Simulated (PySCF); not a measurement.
F₂Sc, charge +1, singlet, at a GFN2-xTB geometry (such geometries of metal compounds can be far from the true shape) (the multiplicity is a formal guess).

The PySCF input:
```python
from pyscf import gto, scf, dft

mol = gto.Mole()
mol.atom = '''
    Sc    0.28637598    0.13181402    0.09608983
    F    -0.53787985    1.05786481   -1.16690985
    F    -0.13033078   -1.36543086    0.94270025
'''
mol.basis = '6-31g**'
mol.charge = 1
mol.verbose = 4
mol.build()

mf = dft.RKS(mol)
mf.xc = 'revpbe'
mf.kernel()
```

### Question
Give the number of basis functions at the level REVPBE/6-31G** run with PySCF.

### Answer
62

### Question
Predict the nuclear repulsion energy from REVPBE/6-31G**.

### Answer
126.2594 Eh

### Question
Give the HOMO-LUMO gap at the level REVPBE/6-31G**.

### Answer
5.06 eV

### Question
Predict the HOMO energy from REVPBE/6-31G**.

### Answer
-15.00 eV

### Question
What total energy does REVPBE/6-31G** give?

### Answer
-960.0505 Eh

### Question
Predict the Mulliken (on the basis functions themselves) charges in atom order from REVPBE/6-31G**.

### Answer
Sc1 1.69, F2 -0.34, F3 -0.34
